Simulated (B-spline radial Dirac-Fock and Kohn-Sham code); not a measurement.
Elastic and transport cross sections of livermorium for electrons

The computed values come from a radial finite-basis atomic code: relativistic (Dirac) partial waves in the static field of the Dirac-Fock atom with Furness-McCarthy exchange, without polarisation or absorption potentials. σ_tr1 and σ_tr2 weight the cross section with 1 − P₁ and 1 − P₂ of cos θ; "backward" is the share scattered beyond 90°.

| energy (eV) | σ (a₀²) | σ_tr1 (a₀²) | σ_tr2 (a₀²) | σ/σ_tr1 | backward (%) |
| --- | --- | --- | --- | --- | --- |
| 31800 | 2.43 | 0.0506 | 0.0891 | 48.0 | 0.51 |
| 50000 | 1.88 | 0.0265 | 0.0488 | 70.9 | 0.35 |
| 67600 | 1.59 | 0.0172 | 0.0325 | 92.1 | 0.26 |
| 70100 | 1.55 | 0.0163 | 0.0309 | 95.1 | 0.25 |
| 73100 | 1.52 | 0.0154 | 0.0292 | 98.7 | 0.25 |
| 89200 | 1.36 | 0.0116 | 0.0223 | 118 | 0.20 |
| 100000 | 1.28 | 0.00983 | 0.0191 | 130 | 0.18 |
| 114000 | 1.19 | 0.00815 | 0.0160 | 146 | 0.16 |
| 126000 | 1.13 | 0.00707 | 0.0140 | 160 | 0.14 |
| 146000 | ? | ? | ? | ? | ? |
| 200000 | 0.904 | 0.00367 | 0.00751 | 246 | 0.088 |
| 300000 | 0.764 | 0.00207 | 0.00437 | 369 | 0.055 |

Q: Fill in the row for 146 keV.

A: σ = 1.05 a₀², σ_tr1 = 0.00573 a₀², σ_tr2 = 0.0115 a₀², σ/σ_tr1 = 183, backward 0.12 %. The ratio σ/σ_tr1 is roughly the number of elastic collisions that randomise the direction.
